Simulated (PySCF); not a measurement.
Intended: technetium atom (Tc), sextet (core potentials on Tc), PBE0/def2-SVP, TDA in PySCF.

Input for PySCF:
```python
from pyscf import gto, scf, dft, tdscf

mol = gto.M(
    atom='''
Tc    0.00000000    0.00000000    0.00000000
''',
    basis='def2-svp',
    ecp={'Tc': 'def2-svp'},
    spin=5,
    verbose=3,
)

mf = dft.UKS(mol)
mf.xc = 'pbe0'
mf.max_cycle = 2
mf.kernel()
td = mf.TDA()
td.nstates = 5
td.kernel()
td.analyze(verbose=3)
```

It wrote (shortened):

```
SCF not converged.
SCF energy = -80.6373496595039 after 2 cycles  <S^2> = 8.7509879  2S+1 = 6.0003293

WARN: Ground state SCF is not converged

TD-SCF states [0, 2] not converged.
Excitation energies (eV)
[0.16583895 0.18633248 0.45872995 0.94085521 0.94211532]

** Excitation energies and oscillator strengths **
Excited State   1:      0.16584 eV   7476.18 nm  f=0.0000
Excited State   2:      0.18633 eV   6653.92 nm  f=0.0000
Excited State   3:      0.45873 eV   2702.77 nm  f=0.0000
Excited State   4:      0.94086 eV   1317.78 nm  f=0.0010
Excited State   5:      0.94212 eV   1316.02 nm  f=0.0009
```

Task: Diagnose this run.

Result: The response ran on an unconverged SCF. The run doesn't converge: `TD-SCF states [0, 2] not converged.`. Mend: converge the SCF first.
```diff
 mf.xc = 'pbe0'
-mf.max_cycle = 2
 mf.kernel()
```
The mended run converges to -80.66908 Eh, but on a non-spherical sextet solution (split 4p and 4d levels, four excitations at 0.17 to 0.37 eV), not the atom's spherical ⁶S (4d⁵5s²) ground state, so check the occupations before using its spectrum.
